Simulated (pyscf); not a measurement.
# Ring closure: F–W(F)(=S)=S → cyclic F₂S₂W (SMILES [F][W]1([F])[S][S]1) [singlet]

Gas phase, singlet surface, charge 0. Bonds broken: none. Bonds formed: S1–S3. PySCF, gas phase, ωB97X-D3(BJ)/def2-SVP geometries.

Transition state (Å):

```xyz
5

S      1.1581     2.1510     0.3453
W      0.3456     0.4497    -0.5221
S      0.4223     0.2693     1.7938
F     -1.4117     0.6138    -1.0839
F      1.5714    -0.7133    -1.2803
```

One imaginary mode, 746i cm⁻¹; descent along it reached the two sides named.

| bond | change | reactant side (Å) | saddle | product side |
|---|---|---|---|---|
| S1–S3 | forms | 3.4 | 2.486 | 2.077 |

Electronic energies relative to the reactant's lowest minimum found (kJ/mol):

| level | barrier | reaction energy | reverse barrier |
|---|---|---|---|
| ωB97X-D3(BJ)/def2-TZVP | 278.7 | +179.2 | 99.4 |
| PBE/def2-TZVP | 256.7 | +216.3 | 40.4 |
| r²SCAN/def2-TZVP | 278.5 | +227.8 | 50.7 |
| B3LYP-D3(BJ)/def2-TZVP | 270.4 | +210.4 | 60.0 |
| PBE0-D3(BJ)/def2-TZVP | 270.7 | +197.6 | 73.1 |
| M06-2X/def2-TZVP | 265.3 | +167.5 | 97.8 |
| ωB97M-D3(BJ)/def2-TZVP | 271.0 | +177.9 | 93.2 |
| HF/def2-TZVP | 275.5 | +127.7 | 147.8 |

With ωB97M-D3(BJ)/def2-TZVP energies and thermal terms (ideal gas, 1 atm, RRHO with modes under 100 cm⁻¹ raised to 100, one conformer, R ln 2 for rigid chiral ones), in kJ/mol:

| T (K) | ΔH‡ | ΔG‡ | ΔH | ΔG |
|---|---|---|---|---|
| 298 | 267.5 | 266.5 | +177.2 | +176.5 |
| 600 | 265.4 | 266.3 | +177.5 | +175.7 |
| 900 | 263.1 | 267.2 | +177.6 | +174.8 |
| 1200 | 260.7 | 268.9 | +177.7 | +173.8 |

One saddle was located; it need not be the lowest between these sides. The closed-shell solutions of the saddle and the cyclic product are unstable towards spin polarisation, so lower broken-symmetry solutions exist for both. The product is formally W(IV), d², and its triplet, which may lie lower, was not computed. The barriers and reaction energies above hold for the closed-shell singlets only. Elements past Kr carry the def2 core potentials, without spin-orbit coupling.
